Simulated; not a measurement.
Species: the rutherfordium ion Rf11+. Configuration: [Rn] 5f7.

Calculated with a radial shooting solver on a logarithmic mesh with Libxc functionals: scalar-relativistic Kohn-Sham, SCAN, spin-polarised, spherical densities, finite nucleus; open shells are filled with parallel spins first (spin-orbit coupling, left out, can overturn this in heavy ions); meta-GGA in the generalised Kohn-Sham scheme; Fermi nuclear charge, rms radius 5.95 fm (estimated from 0.836 A^(1/3) + 0.57 fm).

Energy parts (Ry):
| part | energy |
|---|---|
| total | -76861.6106 |
| kinetic | 96166.1861 |
| electron-nucleus | -198438.6998 |
| Hartree | 26581.5428 |
| exchange-correlation | -1170.6399 |

Orbitals (lengths in bohr, moments of r in powers of bohr; r(90%) holds 90 % of the orbital's charge):
1s up: occ. 1; eigenvalue (Ry) -11613.73; <r^4> 9.869e-08; r(90%) 0.0211; <r> 0.01124
1s down: occ. 1; eigenvalue (Ry) -11613.73; <r^4> 9.869e-08; r(90%) 0.0211; <r> 0.01124
2s up: occ. 1; eigenvalue (Ry) -2297.976; <r^4> 0.00001261; r(90%) 0.0741; <r> 0.04710
2s down: occ. 1; eigenvalue (Ry) -2297.966; <r^4> 0.00001261; r(90%) 0.0741; <r> 0.04710
2p up: occ. 3; eigenvalue (Ry) -1813.621; <r^4> 0.00001339; r(90%) 0.0751; <r> 0.04576
2p down: occ. 3; eigenvalue (Ry) -1813.611; <r^4> 0.00001338; r(90%) 0.0751; <r> 0.04576
3s up: occ. 1; eigenvalue (Ry) -615.3791; <r^4> 0.0004439; r(90%) 0.180; <r> 0.1221
3s down: occ. 1; eigenvalue (Ry) -615.2793; <r^4> 0.0004438; r(90%) 0.180; <r> 0.1221
3p up: occ. 3; eigenvalue (Ry) -484.1446; <r^4> 0.0005947; r(90%) 0.194; <r> 0.1294
3p down: occ. 3; eigenvalue (Ry) -484.0249; <r^4> 0.0005946; r(90%) 0.194; <r> 0.1294
3d up: occ. 5; eigenvalue (Ry) -391.2157; <r^4> 0.0004710; r(90%) 0.184; <r> 0.1188
3d down: occ. 5; eigenvalue (Ry) -391.1035; <r^4> 0.0004709; r(90%) 0.184; <r> 0.1188
4s up: occ. 1; eigenvalue (Ry) -179.8471; <r^4> 0.008444; r(90%) 0.373; <r> 0.2612
4s down: occ. 1; eigenvalue (Ry) -179.7650; <r^4> 0.008444; r(90%) 0.373; <r> 0.2613
4p up: occ. 3; eigenvalue (Ry) -137.0868; <r^4> 0.01267; r(90%) 0.414; <r> 0.2871
4p down: occ. 3; eigenvalue (Ry) -137.0139; <r^4> 0.01265; r(90%) 0.414; <r> 0.2870
4d up: occ. 5; eigenvalue (Ry) -101.5006; <r^4> 0.01551; r(90%) 0.437; <r> 0.2966
4d down: occ. 5; eigenvalue (Ry) -101.4083; <r^4> 0.01545; r(90%) 0.437; <r> 0.2964
4f up: occ. 7; eigenvalue (Ry) -66.62794; <r^4> 0.01503; r(90%) 0.435; <r> 0.2847
4f down: occ. 7; eigenvalue (Ry) -66.48108; <r^4> 0.01494; r(90%) 0.434; <r> 0.2845
5s up: occ. 1; eigenvalue (Ry) -54.49449; <r^4> 0.1295; r(90%) 0.735; <r> 0.5238
5s down: occ. 1; eigenvalue (Ry) -54.04078; <r^4> 0.1286; r(90%) 0.734; <r> 0.5223
5p up: occ. 3; eigenvalue (Ry) -40.53037; <r^4> 0.2159; r(90%) 0.836; <r> 0.5925
5p down: occ. 3; eigenvalue (Ry) -39.98729; <r^4> 0.2169; r(90%) 0.837; <r> 0.5920
5d up: occ. 5; eigenvalue (Ry) -27.79577; <r^4> 0.3653; r(90%) 0.957; <r> 0.6670
5d down: occ. 5; eigenvalue (Ry) -27.23595; <r^4> 0.3738; r(90%) 0.963; <r> 0.6688
5f up: occ. 7; eigenvalue (Ry) -15.73502; <r^4> 0.8480; r(90%) 1.19; <r> 0.7986
6s up: occ. 1; eigenvalue (Ry) -18.96409; <r^4> 1.960; r(90%) 1.45; <r> 1.040
6s down: occ. 1; eigenvalue (Ry) -18.82262; <r^4> 2.029; r(90%) 1.46; <r> 1.049
6p up: occ. 3; eigenvalue (Ry) -14.77910; <r^4> 3.618; r(90%) 1.69; <r> 1.214
6p down: occ. 3; eigenvalue (Ry) -14.64601; <r^4> 3.682; r(90%) 1.70; <r> 1.218

The highest occupied level is 6p down at -199.27 eV. The spin density at the nucleus is -81.2 e/bohr^3 (1s 0.4, 2s -18.7, 3s -77.6, 4s 77.1, 5s -265.9, 6s 203.5). Summed over all electrons, <r^2> = 28.76 bohr^2, which gives a Langevin (diamagnetic) susceptibility term of -22.8 x 10^-6 cm^3/mol. The electron density at the nucleus is 1.95e+07 e/bohr^3 (large components only).

Empty levels of this run are not shown, since the potential may be unsettled where no density lies.

The calculation behind this took 0.35 s on one thread (processor not recorded).
